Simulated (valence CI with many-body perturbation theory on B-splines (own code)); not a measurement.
## At LXXXI: key properties

Computed by relativistic CI+MBPT: three valence electrons over a frozen Dirac-Fock core [He], a basis of 9 s, 9 p, 8 d, 6 f, 3 g, 1 h functions for each j, with the one-electron correlation potential Σ1 (screened to all orders), the two-electron term Σ2, the three-electron term Σ3, Breit, model QED; selected single and double excitations, second order for the rest, scaled by the run's own slope (own B-spline code, finite nucleus).

No measured spectrum was set against this ion. As an estimate, large intervals hold to a few tenths of a per cent, small ones and those within an open d or f shell to about a per cent.

Levels are named by their leading jj configuration (3d3/2^4 stands for four electrons in 3d with j = 3/2), which in mixed levels can hold well under half, so a name can repeat and another be missing.

Rates and lifetimes use the calculated energies. Strong lines usually hold to 10 to 20 %, long lifetimes can be off by a factor of two.

What is the ground level?

(2s^2 2p1/2) J=1/2, composition 100 % 2s2 2p 2P°, g = 0.596.

What are the static dipole polarisabilities of the lowest levels?

(2s^2 2p1/2) J=1/2 7.38e-05 bohr³, of which the core gives 1.10e-07.

Among levels below 1224.8 Ry, which E1 lines absorb most strongly from the ground level?

to (2s^2 3d3/2) J=3/2 at 0.07840 nm, f = 0.524; to (2s 2p1/2 2p3/2) J=3/2 at 0.3909 nm, f = 0.223; to (2s 2p1/2 3p1/2) J=3/2 at 0.08173 nm, f = 0.190.

Name the longest-lived excited levels whose lifetime is computed, and their main decay.

(2s 2p1/2 2p3/2) J=5/2 at 226.4 Ry lives 74.2 ps, mostly by E1 to (2s^2 2p3/2) J=3/2; (2s 2p1/2^2) J=1/2 at 25.7 Ry lives 26.3 ps, mostly by E1 to (2s^2 2p1/2) J=1/2; (2s^2 2p3/2) J=3/2 at 205.0 Ry lives 3.42 ps, mostly by E1 to (2s 2p1/2^2) J=1/2.

What is the ionisation energy?

26077 eV; NIST lists 26090 ± 150 eV (theoretical).

How well does LS coupling describe the low levels?

Among the lowest 20 levels the leading LS term, summed over configurations, holds 76 % on average. For single configurations the figures are 75 % in LS and 99 % in jj coupling. Terms mix most in the J = 1/2 level at 25.7 Ry, where the leading one holds 48 %.

Where does the other parity begin?

At (2s 2p1/2^2) J=1/2, 25.7 Ry.

The calculation behind this needed 17 s on one thread of Arm Neoverse N1. The host was shared with other jobs.
